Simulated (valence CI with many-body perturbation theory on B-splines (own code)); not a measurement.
**Fl¹⁰⁰⁺: what the settings do**

Computed by configuration interaction combined with many-body perturbation theory (CI+MBPT): four valence electrons over a frozen Dirac-Fock core [Ne], a basis of 6 s, 6 p, 5 d, 3 f, 1 g functions for each j, with the one-electron correlation potential Σ1 (screened to all orders), the two-electron term Σ2, the three-electron term Σ3, Breit, model QED; selected single and double excitations, second order for the rest, scaled by the run's own slope (own B-spline code, finite nucleus).

The last digits are not significant, and no measured levels were compared; by estimate large intervals hold to a few tenths of a per cent, small ones and those within an open d or f shell to about a per cent. The start configuration was taken from a lighter ion of the sequence.

The reference run has the lowest level (3s^2 3p1/2^2) J=0 and an ionisation energy of 20343.8 eV. Its largest variational space holds 10000 state functions.

Levels are named by their leading jj configuration (3d3/2^4 stands for four electrons in 3d with j = 3/2), which in mixed levels can hold well under half, so a name can repeat and another be missing.

Changed runs:
A. core polarisation of operators on → off
B. highest l in the core sums 6 → 4
C. hole-hole ladder in Σ2 on → off; cutoff of virtual states (hartree) 25992 → 601000
D. box radius (bohr) 0.83453 → 0.37 (bad on purpose)

Excitation energies of the reference run in eV, and shifts in cm⁻¹:

```
                 Level  Reference  A       B       C       D
(3s^2 3p1/2 3p3/2) J=1     3308.5  0     +47    -164   +1582
(3s^2 3p1/2 3p3/2) J=2     3321.2  0     +47    -130   +1560
(3s 3p1/2^2 3p3/2) J=2     3641.7  0     -33     +61   +1513
(3s 3p1/2^2 3p3/2) J=1     3679.1  0     -78    +5.3   +1313
(3s^2 3p1/2 3d3/2) J=2     3689.5  0    -206    -491    +520
(3s^2 3p1/2 3d3/2) J=1     3786.0  0    -161    -303    +874
(3s 3p1/2^2 3d3/2) J=1     4032.8  0    -287    -280    +526
(3s 3p1/2^2 3d3/2) J=2     4047.3  0    -286    -278    +511
(3s^2 3p1/2 3d5/2) J=2     4316.5  0    -154    -493    +960
(3s^2 3p1/2 3d5/2) J=3     4321.8  0    -154    -497    +953
(3s 3p1/2^2 3d5/2) J=3     4651.1  0    -231    -288    +939
(3s 3p1/2^2 3d5/2) J=2     4678.9  0    -231    -283    +978
Ionisation energy (eV)    20343.8  0  +0.018  -0.062  -0.025
```

No effect on these energies: A.

Run times: 5 timed runs behind this needed 19 to 25 s of wall time each (median 21 s), on one thread of AMD EPYC 7R43 (Zen 3). The hosts were shared, so the times are rough.
